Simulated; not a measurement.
Coulomb parameter of the 5f shell of the curium ion Cm3+ in the model configuration [Rn] 5f6 6d1, as a second difference U = [E(n + 0.25) + E(n - 0.25) - 2 E(n)] / (0.25)^2 with all orbitals relaxed. "Bare": the charge of the atom changes with n. "Screened": the 6d shell takes up the change at fixed total charge, which measures U(5f,5f) + U(6d,6d) - 2 U(5f,6d). Method: Dirac Kohn-Sham, PBEsol, spin-unpolarised, spherical densities, point nucleus; open shells are shared between the two j in proportion to 2j + 1; computed with a radial shooting solver on a logarithmic mesh with Libxc functionals.

case                 configuration  E - E(n) (eV)
start                 [Rn] 5f6 6d1          0.000
bare +0.25         [Rn] 5f6.25 6d1         -8.195
bare -0.25         [Rn] 5f5.75 6d1          9.132
screened +0.25  [Rn] 5f6.25 6d0.75         -2.425
screened -0.25  [Rn] 5f5.75 6d1.25          2.595

U(bare) = 14.995 eV, U(screened by 6d) = 2.723 eV.

Timing: 5 timed runs behind this needed 0.32 to 0.33 s of wall time each (median 0.32 s), on one thread of Arm Neoverse N1. The hosts were shared with other jobs, which can slow a run.
